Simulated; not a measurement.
Values are calculated unless marked as measured or tabulated.
All-electron atom: the radium ion Ra2+ in [Rn] (the NIST ground configuration).

Level of theory: scalar-relativistic Kohn-Sham, Slater X-alpha with alpha = 0.643, spin-polarised, spherical densities, finite nucleus; Fermi nuclear charge, rms radius 5.7211 fm (a radial shooting solver on a logarithmic mesh with Libxc functionals).

Energy parts (hartree):
part                   energy
total             -24925.6242
kinetic            28784.3311
electron-nucleus  -62660.8923
Hartree             9349.8871
exchange            -398.9501

Orbitals (lengths in bohr, moments of r in powers of bohr; <r^-3> diverges for s and p1/2; r(max) is where P^2 peaks; r(90%) holds 90 % of the orbital's charge):
orbital  occ.  eigenvalue (hartree)  r(90%)  <r^-3>    r(max)       <r^4>
1s          2             -3822.516  0.0269       -  0.008794   2.481e-07
2s          2             -702.7240  0.0955       -   0.05171  0.00003472
2p          6             -592.7075  0.0922   39350   0.04366  0.00003029
3s          2             -174.5230   0.232       -    0.1461    0.001232
3p          6             -143.6059   0.241    9374    0.1477    0.001424
3d         10             -114.7918   0.227    1083    0.1204    0.001095
4s          2             -43.02977   0.493       -    0.3262     0.02567
4p          6             -32.90971   0.534    2403    0.3467     0.03507
4d         10             -22.06985   0.570   250.1    0.3506     0.04510
4f         14             -10.34658   0.607   54.19    0.3078     0.05802
5s          2              -9.25780    1.04       -    0.6888      0.5072
5p          6              -6.22602    1.18   528.9    0.7656      0.8503
5d         10              -2.91325    1.47   42.30    0.8832       2.002
6s          2              -1.67374    2.39       -     1.517       14.20
6p          6              -0.99596    3.01   76.37     1.833       35.34

The highest occupied level is 6p at -27.101 eV. The density falls to 0.001 e/bohr^3 at r = 3.95 bohr. For comparison, the ionisation energy in NIST's Atomic Spectra Database is 31 eV (theoretical). In exact Kohn-Sham theory the highest level is minus the ionisation energy, but local and semilocal functionals leave it too shallow, through self-interaction and a potential that decays too fast; potentials with the right tail come closer. The electron density at the nucleus is 4.825e+06 e/bohr^3 (large components only).

Beside tabulated values, note that scalar-relativistic runs lack spin-orbit coupling.

Run time: the run behind this took 0.3 s (wall time) on one thread (processor not recorded).
